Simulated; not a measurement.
All-electron atom: Og in [Rn] 5f14 6d10 7s2 7p5 7d1 (a chosen configuration; the ground configuration is not known).

Method: Dirac Kohn-Sham, PBEsol, spin-unpolarised, spherical densities, finite nucleus; open shells are shared between the two j in proportion to 2j + 1; Fermi nuclear charge, rms radius 6.14 fm (estimated from 0.836 A^(1/3) + 0.57 fm); computed with a radial shooting solver on a logarithmic mesh with Libxc functionals.

Energy parts (eV):
part                       energy
total                 -1491987.10
kinetic                2279722.12
electron-nucleus      -4269746.68
Hartree                 519064.91
exchange-correlation    -21027.45

Orbitals (lengths in bohr, moments of r in powers of bohr; <r^-3> diverges for s and p1/2):
| orbital | occ. | eigenvalue (eV) | <r^2> | <r^-3> | <r^4> | <r> | small-component weight |
|---|---|---|---|---|---|---|---|
| 1s1/2 | 2 | -221489.5 | 0.0001159 | - | 4.399e-08 | 0.008829 | 2.36e-01 |
| 2s1/2 | 2 | -46262.51 | 0.001626 | - | 5.041e-06 | 0.03614 | 5.92e-02 |
| 2p1/2 | 2 | -45383.29 | 0.001008 | - | 2.488e-06 | 0.02738 | 6.05e-02 |
| 2p3/2 | 4 | -30616.88 | 0.002154 | 91110 | 9.225e-06 | 0.04195 | 4.34e-02 |
| 3s1/2 | 2 | -12566.29 | 0.01092 | - | 0.0001851 | 0.09680 | 2.09e-02 |
| 3p1/2 | 2 | -12074.44 | 0.009373 | - | 0.0001449 | 0.08868 | 2.11e-02 |
| 3p3/2 | 4 | -8470.386 | 0.01536 | 25440 | 0.0003708 | 0.1147 | 1.60e-02 |
| 3d3/2 | 4 | -7638.081 | 0.01116 | 4628 | 0.0002201 | 0.09741 | 1.60e-02 |
| 3d5/2 | 6 | -7068.498 | 0.01265 | 2923 | 0.0002754 | 0.1042 | 1.50e-02 |
| 4s1/2 | 2 | -3701.557 | 0.04910 | - | 0.003457 | 0.2079 | 8.25e-03 |
| 4p1/2 | 2 | -3446.270 | 0.04701 | - | 0.003248 | 0.2025 | 8.24e-03 |
| 4p3/2 | 4 | -2400.875 | 0.07069 | 7651 | 0.007209 | 0.2492 | 6.28e-03 |
| 4d3/2 | 4 | -1990.880 | 0.06642 | 1376 | 0.006685 | 0.2400 | 6.04e-03 |
| 4d5/2 | 6 | -1833.108 | 0.07291 | 834.1 | 0.008005 | 0.2519 | 5.66e-03 |
| 4f5/2 | 6 | -1297.436 | 0.06125 | 230.8 | 0.006265 | 0.2306 | 5.30e-03 |
| 4f7/2 | 8 | -1250.213 | 0.06405 | 206.5 | 0.006808 | 0.2361 | 5.15e-03 |
| 5s1/2 | 2 | -1025.989 | 0.1863 | - | 0.04805 | 0.4077 | 3.24e-03 |
| 5p1/2 | 2 | -906.2881 | 0.1903 | - | 0.05086 | 0.4111 | 3.14e-03 |
| 5p3/2 | 4 | -594.6450 | 0.2805 | 2279 | 0.1101 | 0.4999 | 2.33e-03 |
| 5d3/2 | 4 | -417.0465 | 0.3087 | 377.5 | 0.1380 | 0.5221 | 2.08e-03 |
| 5d5/2 | 6 | -374.8909 | 0.3383 | 223.9 | 0.1657 | 0.5468 | 1.93e-03 |
| 6s1/2 | 2 | -222.8587 | 0.7229 | - | 0.7216 | 0.8060 | 1.06e-03 |
| 6p1/2 | 2 | -175.7161 | 0.7969 | - | 0.8907 | 0.8449 | 9.66e-04 |
| 5f5/2 | 6 | -161.6726 | 0.4237 | 49.38 | 0.2851 | 0.6062 | 1.51e-03 |
| 5f7/2 | 8 | -151.8742 | 0.4435 | 43.50 | 0.3128 | 0.6203 | 1.45e-03 |
| 6p3/2 | 4 | -101.1826 | 1.242 | 516.5 | 2.184 | 1.055 | 6.42e-04 |
| 6d3/2 | 4 | -43.7210 | 1.792 | 64.60 | 4.881 | 1.259 | 4.48e-04 |
| 6d5/2 | 6 | -36.7194 | 2.031 | 36.53 | 6.327 | 1.339 | 3.98e-04 |
| 7s1/2 | 2 | -31.2404 | 3.587 | - | 18.59 | 1.793 | 2.30e-04 |
| 7p1/2 | 1.66667 | -18.6552 | 4.725 | - | 33.69 | 2.049 | 1.73e-04 |
| 7p3/2 | 3.33333 | -8.7386 | 8.856 | 59.41 | 123.0 | 2.797 | 8.87e-05 |
| 7d3/2 | 0.4 | -0.7255 | 60.55 | 1.261 | 7488 | 7.007 | 1.27e-05 |
| 7d5/2 | 0.6 | -0.6045 | 75.88 | 0.5649 | 11250 | 7.897 | 9.20e-06 |

The highest occupied level is 7d5/2 at -0.604 eV. The electron density at the nucleus is 6.093e+07 e/bohr^3. The density falls to 0.001 e/bohr^3 at r = 4.86 bohr.

The run behind this took 0.32 s of wall time on one thread (processor not recorded).
